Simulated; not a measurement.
The geometry is a symmetric top (two equal second moments of its nuclear charge) and had no frequency check at the DFT level, so a distortion to lower symmetry isn't ruled out.

Species: cyclo[22]carbon `c1c#cc#cc#cc#cc#cc#cc#cc#cc#cc#cc#1` (charge 0, multiplicity 1), formula C$_{22}$.

How many basis functions does frozen-core CCSD(T)/def2-SVP // CAM-B3LYP-D3(BJ)/def2-SVP use, how many core orbitals are frozen, and how many electrons are correlated?

308 basis functions and 22 frozen orbitals, which leaves 88 correlated electrons. Core time is of the order of hours.
